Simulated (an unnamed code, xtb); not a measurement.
One start relaxed at several levels (xtb for GFN2-xTB, else the unnamed code in def2-TZVP; the unnamed code runs restricted): Ge3Si2, start arrangement: square pyramid, atoms in the order Ge-Ge-Ge-Si-Si.

```xyz
5

Ge    -0.1867     0.9823    -1.3230
Ge    -1.6448     0.0662     0.2007
Ge    -0.0151    -1.4100     0.8728
Si     1.4430    -0.4940    -0.6510
Si     0.4036     0.8556     0.9006
```
Charge 0, spin multiplicity 1.

Bonds are judged by distance (1.2 times the sum of covalent radii, 1.32 for bridging hydrogen, 1.5 where pieces are held stiffly; atoms across a flat four-ring of two O, N, S or halogen bridges, and doubly bridged s-block atoms, are not joined).

```tsv
level	first stationary point	lowering from it (kcal/mol)	final structure	point group	Ge–Ge bonds (Å)	Ge–Si bonds (Å)	Si–Si bonds (Å)	lowest mode (cm⁻¹)	rough cost (core-s, shared machine)
GFN2-xTB	minimum	0.0	three-dimensional, 6 bonds (2 Ge with 2 neighbours, 1 Ge with 3 neighbours, 1 Si with 2 neighbours, 1 Si with 3 neighbours)	Cs	2.460	2.345 to 2.409	2.287	82	-
PBE-D3(BJ)	minimum	0.0	three-dimensional, 6 bonds (2 Ge with 2 neighbours, 1 Ge with 3 neighbours, 1 Si with 2 neighbours, 1 Si with 3 neighbours)	Cs	[?]	[?]	[?]	[?]	300
```

**Question.** Estimate the withheld PBE-D3(BJ) entries.

**Answer.** 
- PBE-D3(BJ), Ge–Ge bonds (Å): 2.470
- PBE-D3(BJ), Ge–Si bonds (Å): 2.383 to 2.399
- PBE-D3(BJ), Si–Si bonds (Å): 2.312
- PBE-D3(BJ), lowest mode (cm⁻¹): 110

The multiplicity was held at 1; other spin states were not compared, and one may lie lower.
GFN2-xTB: Another start of this set ends 1.69 kcal/mol lower at this level (three-dimensional, 6 bonds (1 Ge with 2 neighbours, 2 Ge with 3 neighbours, 2 Si with 2 neighbours); C2).
PBE-D3(BJ): Another start of this set ends 4.77 kcal/mol lower at this level (three-dimensional, 6 bonds (3 Ge with 2 neighbours, 2 Si with 3 neighbours); D3h).
